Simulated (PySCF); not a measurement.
Q: Write Cartesian coordinates for InChI=1S/C3H5ClOSi/c4-3(5)1-2-6/h1-2H,6H3/b2-1+ as optimised with PBE0-D3(BJ)/def2-SVP.

A: 
```
atom  x, y, z in Å
O1     3.2104   -0.4301   -0.3118
C2     2.7389    0.4738    0.2953
Cl3    3.7772    1.7005    1.0720
C4     1.2995    0.7476    0.5158
C5     0.3698   -0.0610   -0.0164
Si6   -1.4774    0.1846    0.1989
H7     1.0530    1.6243    1.1206
H8     0.7425   -0.9090   -0.6074
H9    -2.0673   -1.0188    0.8578
H10   -2.1195    0.3577   -1.1383
H11   -1.7090    1.3951    1.0396
```

Any rigid rotation of these coordinates is as good. Atoms count from 1 in this order. Of the pairs four or more bonds apart, O1···H8 is among the closest relative to their van der Waals radii: 2.53 Å, 93 % of the sum of Bondi's values. The 6 heavy atoms lie in one plane (0.005 Å rms). The C–C distances run from 1.342 Å (C4=C5, drawn double) to 1.482 Å (C2–C4, drawn single), a spread of 0.140 Å. Si6 (SiH3 silicon) is tetrahedral (angles from 108.6° to 110.1°).

Bonds between heavy atoms (Å): O1=C2 1.187, C2–Cl3 1.785, C2–C4 1.482, C4=C5 1.342, C5–Si6 1.876.

Theory: PySCF, PBE0-D3(BJ)/def2-SVP geometry optimisation, gas phase.

Point group: Cs (every atom within 0.08 Å of its image). PBE0-D3(BJ)/def2-SVP frequencies: not computed here. The numbers are those of one conformer (O1–C2–C4–C5 -1°).

The run took 22 s wall on an Arm Neoverse V1 with one thread, shared host, and the process peaked at 0.51 GiB of memory. This is the geometry optimisation.
